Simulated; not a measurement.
Db2+, 103 electrons, occupied as [Hg] 5f14 6p4 6d2 7s1 7p2 (not the ground configuration). Method: scalar-relativistic Kohn-Sham, PBEsol, spin-polarised, spherical densities, finite nucleus; open shells are filled with parallel spins first (spin-orbit coupling, left out, can overturn this in heavy ions); Fermi nuclear charge, rms radius 5.96 fm (estimated from 0.836 A^(1/3) + 0.57 fm); computed with a radial shooting solver on a logarithmic mesh with Libxc functionals. Some entries of the table are withheld. Estimate them.

orbital  occ.  eigenvalue (hartree)  r(max) (bohr)
1s up       1             -5939.075       0.006216
1s down     1             -5939.068       0.006216
2s up       1             -1173.067        0.03881
2s down     1             -1173.061        0.03881
2p up       3             -919.8688        0.03477
2p down     3             -919.8622        0.03477
3s up       1             -309.1540         0.1112
3s down     1             -309.1501         0.1112
3p up       3             -240.8537         0.1176
3p down     3             -240.8496         0.1176
3d up       5             -193.4500        0.09689
3d down     5             -193.4453        0.09689
4s up       1             -85.57468         0.2464
4s down     1             -85.56787         0.2464
4p up       3             -63.40003         0.2704
4p down     3             -63.39297         0.2704
4d up       5             -45.33759         0.2728
4d down     5             -45.32989         0.2728
4f up       7             -27.66815         0.2315
4f down     7             -27.66094         0.2315
5s up       1             -21.37352         0.4961
5s down     1             -21.35925         0.4961
5p up       3             -14.14038         0.5604
5p down     3             -14.12727         0.5605
5d up       5              -7.79425         0.6210
5d down     5              -7.77675         0.6210
6s up       1              -4.21557          1.020
6s down     1              -4.13314          1.015
6p up       3              -2.44180          1.235
6p down     1              -2.32497          1.227
5f up       7              -1.99575         0.7221
5f down     7              -1.95113         0.7197
6d up       2              -1.01196          1.643
7s up       1              -0.98754          2.326
6d down     0              -0.87216          1.630
7s down     0              -0.85069          2.325
7p up       2              -0.61877            (1)

Answer. 
(1) 7p up r(max) (bohr): 2.990

Cost: the run behind this took 0.37 s of wall time on one thread (processor not recorded).
